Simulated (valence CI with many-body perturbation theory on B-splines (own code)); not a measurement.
Forbidden lines of Fm XXIX

Computed by relativistic CI+MBPT: four valence electrons over a frozen Dirac-Fock core [Xe] 4f14, radial functions for each j: 7 s, 7 p, 8 d, 6 f, 4 g, 1 h, with the one-electron correlation potential Σ1, the two-electron term Σ2, the three-electron term Σ3, Breit, model QED; selected CI, second order for the rest, scaled by the run's own slope (own B-spline code, finite nucleus).

No measured spectrum was set against this ion. As an estimate, large intervals hold to a few tenths of a per cent, small ones and those within an open d or f shell to about a per cent. Excitations out of the core, of the other parity, are not computed and may begin above about 98.5 eV (a cautious bound); beyond it only levels of the ground parity were kept, without lifetimes.

Lines 1 to 50 of 120 in falling wavelength, among levels below 794100 cm⁻¹, chosen from the decays that carry over 1 % of a level's rate. Wavelengths and rates use the calculated energies. Weak lines are less certain than strong ones. Lines between different terms over intervals too small for the method are left out, as are lines whose strength nearly cancels. The highest levels of a list are the least certain.

Levels are named by their leading jj configuration (3d3/2^4 stands for four electrons in 3d with j = 3/2), which in mixed levels can hold well under half, so a name can repeat and another be missing. Letters in brackets count levels of one name in rising energy.

```
λ vac (Å)                      Upper                      Lower  Type   A (s⁻¹)  Branch %
    14630        (5d3/2^3 5d5/2) J=3        (5d3/2^3 5d5/2) J=2    M1  3.65e+00      27.6
    12200      (5d3/2^2 5d5/2^2) J=6      (5d3/2^2 5d5/2^2) J=5    M1  3.82e+00      11.5
     9407        (5d3/2^3 5d5/2) J=3        (5d3/2^3 5d5/2) J=4    M1  9.55e+00      72.1
     3524  (5d3/2^2 5d5/2^2) J=4 [b]  (5d3/2^2 5d5/2^2) J=3 [a]    M1  1.35e+02       1.1
     3188        (5d3/2^3 5d5/2) J=2        (5d3/2^3 5d5/2) J=1    M1  4.43e+02      73.6
     2929  (5d3/2^2 5d5/2^2) J=2 [d]  (5d3/2^2 5d5/2^2) J=2 [c]    M1  3.24e+02       5.9
     2541  (5d3/2^2 5d5/2^2) J=2 [b]  (5d3/2^2 5d5/2^2) J=2 [a]    M1  2.95e+02       1.6
     1660  (5d3/2^2 5d5/2^2) J=2 [d]  (5d3/2^2 5d5/2^2) J=2 [b]    M1  2.14e+02       3.9
     1538  (5d3/2^2 5d5/2^2) J=2 [d]  (5d3/2^2 5d5/2^2) J=3 [b]    M1  6.00e+01       1.1
     1477  (5d3/2^2 5d5/2^2) J=4 [c]  (5d3/2^2 5d5/2^2) J=4 [a]    M1  5.61e+02       2.7
     1382  (5d3/2^2 5d5/2^2) J=2 [d]      (5d3/2^2 5d5/2^2) J=1    M1  8.81e+01       1.6
     1153    (5d3/2 5d5/2^3) J=3 [a]  (5d3/2^2 5d5/2^2) J=4 [c]    M1  1.60e+03       1.1
     1105  (5d3/2^2 5d5/2^2) J=2 [d]  (5d3/2^2 5d5/2^2) J=3 [a]    M1  3.40e+02       6.2
     1096    (5d3/2 5d5/2^3) J=1 [b]  (5d3/2^2 5d5/2^2) J=0 [b]    M1  5.68e+03       5.6
     1092    (5d3/2 5d5/2^3) J=2 [a]  (5d3/2^2 5d5/2^2) J=2 [d]    M1  1.30e+03       1.1
     1038    (5d3/2 5d5/2^3) J=3 [b]  (5d3/2^2 5d5/2^2) J=2 [d]    M1  2.04e+03       2.4
    952.6  (5d3/2^2 5d5/2^2) J=0 [b]      (5d3/2^2 5d5/2^2) J=1    M1  6.51e+03      23.0
    921.4              (5d5/2^4) J=4    (5d3/2 5d5/2^3) J=3 [c]    M1  2.46e+03       1.3
    875.4  (5d3/2^2 5d5/2^2) J=2 [a]        (5d3/2^3 5d5/2) J=3    M1  1.38e+03       1.4
    826.0  (5d3/2^2 5d5/2^2) J=2 [a]        (5d3/2^3 5d5/2) J=2    M1  1.62e+04      16.0
    824.0  (5d3/2^2 5d5/2^2) J=4 [a]        (5d3/2^3 5d5/2) J=3    M1  6.22e+03      10.6
    818.0    (5d3/2 5d5/2^3) J=3 [a]  (5d3/2^2 5d5/2^2) J=2 [b]    M1  1.95e+03       1.4
    810.6  (5d3/2^2 5d5/2^2) J=3 [a]        (5d3/2^3 5d5/2) J=3    M1  3.36e+04      57.8
    807.2    (5d3/2 5d5/2^3) J=1 [b]  (5d3/2^2 5d5/2^2) J=2 [d]    M1  1.74e+04      17.1
    805.9    (5d3/2 5d5/2^3) J=3 [a]  (5d3/2^2 5d5/2^2) J=4 [b]    M1  5.05e+03       3.6
    799.0    (5d3/2 5d5/2^3) J=3 [c]  (5d3/2^2 5d5/2^2) J=2 [d]    M1  6.00e+03       8.3
    795.3    (5d3/2 5d5/2^3) J=2 [a]  (5d3/2^2 5d5/2^2) J=2 [c]    M1  4.14e+03       3.7
    785.7              (5d5/2^4) J=2    (5d3/2 5d5/2^3) J=3 [c]    M1  8.75e+03       4.7
    768.0  (5d3/2^2 5d5/2^2) J=3 [a]        (5d3/2^3 5d5/2) J=2    M1  2.43e+04      41.8
    766.7    (5d3/2 5d5/2^3) J=3 [b]  (5d3/2^2 5d5/2^2) J=2 [c]    M1  1.45e+03       1.7
    757.7  (5d3/2^2 5d5/2^2) J=4 [a]        (5d3/2^3 5d5/2) J=4    M1  5.22e+04      89.3
    755.0    (5d3/2 5d5/2^3) J=1 [a]  (5d3/2^2 5d5/2^2) J=2 [b]    M1  5.55e+03       3.1
    754.8        (5d3/2^3 5d5/2) J=1              (5d3/2^4) J=0    M1  5.75e+04     100.0
    745.8    (5d3/2 5d5/2^3) J=2 [b]  (5d3/2^2 5d5/2^2) J=2 [d]    M1  3.22e+03       4.3
    727.8              (5d5/2^4) J=4    (5d3/2 5d5/2^3) J=3 [b]    M1  7.98e+03       4.4
    720.5        (5d3/2 5d5/2^3) J=5  (5d3/2^2 5d5/2^2) J=4 [b]    M1  2.59e+04      36.7
    713.3    (5d3/2 5d5/2^3) J=4 [a]      (5d3/2^2 5d5/2^2) J=5    M1  5.62e+03       4.4
    692.0      (5d3/2^2 5d5/2^2) J=5        (5d3/2^3 5d5/2) J=4    M1  2.96e+04      99.8
    691.7    (5d3/2 5d5/2^3) J=1 [a]      (5d3/2^2 5d5/2^2) J=1    M1  3.35e+04      18.9
    674.3      (5d3/2^2 5d5/2^2) J=1        (5d3/2^3 5d5/2) J=2    M1  5.68e+04      98.5
    673.6        (5d3/2 5d5/2^3) J=5      (5d3/2^2 5d5/2^2) J=6    M1  1.34e+04      19.0
    671.9  (5d3/2^2 5d5/2^2) J=3 [b]        (5d3/2^3 5d5/2) J=3    M1  8.11e+03      20.6
    667.1    (5d3/2 5d5/2^3) J=3 [c]  (5d3/2^2 5d5/2^2) J=4 [c]    M1  3.26e+04      45.3
    663.5    (5d3/2 5d5/2^3) J=4 [a]  (5d3/2^2 5d5/2^2) J=3 [a]    M1  3.00e+04      23.7
    661.2        (5d3/2 5d5/2^3) J=6      (5d3/2^2 5d5/2^2) J=6    M1  2.70e+04      45.2
    659.0  (5d3/2^2 5d5/2^2) J=4 [b]        (5d3/2^3 5d5/2) J=3    M1  1.20e+04      94.9
    658.6    (5d3/2 5d5/2^3) J=2 [a]  (5d3/2^2 5d5/2^2) J=2 [b]    M1  2.90e+04      25.6
    658.4  (5d3/2^2 5d5/2^2) J=0 [a]        (5d3/2^3 5d5/2) J=1    M1  1.42e+05     100.0
    656.0  (5d3/2^2 5d5/2^2) J=2 [a]        (5d3/2^3 5d5/2) J=1    M1  8.33e+04      82.5
    655.9    (5d3/2 5d5/2^3) J=3 [a]  (5d3/2^2 5d5/2^2) J=3 [a]    M1  4.95e+04      34.8
```

The run behind this took 2 min of wall time on one thread of Intel Xeon at 2.3 GHz. The host was shared with other jobs, which can slow a run.
